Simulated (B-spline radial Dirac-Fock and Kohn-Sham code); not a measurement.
# Magnetic form factor of the 5f shell of Ac⁺

System: actinium as Ac⁺, [Rn] 5f1 7s1 (not the ground configuration).

Input file task.json (cfg lists n, l and occupation; rrms is the nuclear radius in fm):

```json
{"items": [{
  "Z": 89,
  "q": 1,
  "cfg": [[1, 0, 2], [2, 0, 2], [2, 1, 6], [3, 0, 2], [3, 1, 6], [3, 2, 10], [4, 0, 2], [4, 1, 6], [4, 2, 10], [4, 3, 14], [5, 0, 2], [5, 1, 6], [5, 2, 10], [5, 3, 1], [6, 0, 2], [6, 1, 6], [7, 0, 1]],
  "A": 227,
  "rrms": 5.6697,
  "do": ["scatter"],
  "s": [0.0, 0.05, 0.1, 0.15, 0.2, 0.25, 0.3, 0.35, 0.4, 0.45, 0.5, 0.6, 0.7, 0.8, 0.9, 1.0, 1.1, 1.2, 1.4, 1.6, 1.8, 2.0, 2.5, 3.0, 3.5, 4.0, 5.0, 6.0],
  "pz": [0, 0.1, 0.2, 0.3, 0.4, 0.5, 0.6, 0.8, 1.0, 1.2, 1.4, 1.6, 1.8, 2.0, 2.5, 3.0, 4.0, 5.0, 7.0, 10.0, 15.0, 20.0, 30.0, 40.0, 60.0, 100.0],
  "hv_scatter": [1000, 5000, 8047.8, 20000, 30000, 50000, 100000, 200000]
}]}
```

Run with: `python xray_run.py task.json out`

These are calculated numbers from a radial atomic solver; the model is configuration-average Dirac-Fock orbitals. ⟨j_K⟩ is the integral of the 5f radial density with the spherical Bessel function j_K(4πsr), s = sin θ/λ.

```
s (Å⁻¹)     ⟨j0⟩     ⟨j2⟩     ⟨j4⟩    ⟨j6⟩
      0   1.0000   0.0000   0.0000  0.0000
   0.05   0.8861   0.0435   0.0015  0.0000
    0.1   0.6491   0.1190   0.0138  0.0015
   0.15   0.4271   0.1659   0.0356  0.0073
    0.2   0.2620   0.1800   0.0562  0.0164
   0.25   0.1489   0.1738   0.0708  0.0258
    0.3   0.0751   0.1567   0.0796  0.0340
   0.35   0.0295   0.1347   0.0836  0.0404
    0.4   0.0033   0.1115   0.0837  0.0451
   0.45  -0.0099   0.0893   0.0810  0.0482
    0.5  -0.0150   0.0692   0.0762  0.0499
    0.6  -0.0124   0.0377   0.0631  0.0499
    0.7  -0.0042   0.0171   0.0487  0.0466
    0.8   0.0032   0.0054   0.0353  0.0412
    0.9   0.0081  -0.0003   0.0241  0.0349
      1   0.0105  -0.0022   0.0154  0.0285
    1.1   0.0110  -0.0020   0.0090  0.0225
    1.2   0.0102  -0.0009   0.0046  0.0171
    1.4   0.0070   0.0021   0.0003  0.0089
    1.6   0.0037   0.0041  -0.0007  0.0039
```

Radial moments of the shell: ⟨r²⟩ = 6.863, ⟨r⁴⟩ = 137.2, ⟨r⁶⟩ = 5712 in powers of bohr.
